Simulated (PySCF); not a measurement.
Gas-phase equilibrium of 1 mol NH₃, 0.51 mol H₂ at 2500 K and 0.00133 bar, among 8 species (NH, N₂, H, H₂, N₂H₂, N, NH₃, NH₂). Only gases are allowed; each row takes one source of thermochemistry for all species, and Cantera finds the minimum.

Method: PySCF energies plus ideal-gas RRHO corrections (1 bar). Table values come from the NASA 1993 polynomials. † marks an energy on the PBE0/def2-TZVP geometry and frequencies; other levels use their own. CCSD(T) freezes the core. Open shells (unrestricted) among the columns below: NH (multiplicity 3), H (multiplicity 2), N (multiplicity 4); the rest are closed-shell singlets. B3LYP is the form with VWN-RPA correlation. CCSD(T) isn't extrapolated to the basis-set limit. The harmonic model lacks anharmonicity and excited electronic states, which grow with temperature; levels with a mode under 35 cm⁻¹ are left out. The table's entry may be an old estimate for NH (not checked at source).

Molecules larger than those listed are left out. Table species left out: N2H4.

Mole fractions:

| thermochemistry | x H | x H₂ | x N₂ | x N | x NH |
|---|---|---|---|---|---|
| table | 0.44 | 0.41 | 0.16 | 3.2e-6 | 9.7e-8 |
| B3LYP/def2-TZVP† | 0.44 | 0.41 | 0.16 | 3.1e-6 | 1.8e-7 |
| BLYP/def2-TZVP† | 0.46 | 0.39 | 0.15 | 1.1e-6 | 8.6e-8 |
| CCSD(T)/def2-TZVPP† | 0.49 | 0.36 | 0.15 | 1.1e-5 | 1.5e-7 |
| PBE0/def2-QZVP† | 0.61 | 0.25 | 0.14 | 4.3e-6 | 2.3e-7 |
| PBE0/def2-TZVP | 0.61 | 0.25 | 0.14 | 4.4e-6 | 2.0e-7 |
| ωB97M-V/def2-TZVP† | 0.49 | 0.36 | 0.15 | 2.7e-6 | 1.0e-7 |
The most sensitive of these is N: it spans a factor of 10^1.0 over these rows; at this temperature one factor of ten is RT ln 10 = 48 kJ/mol.
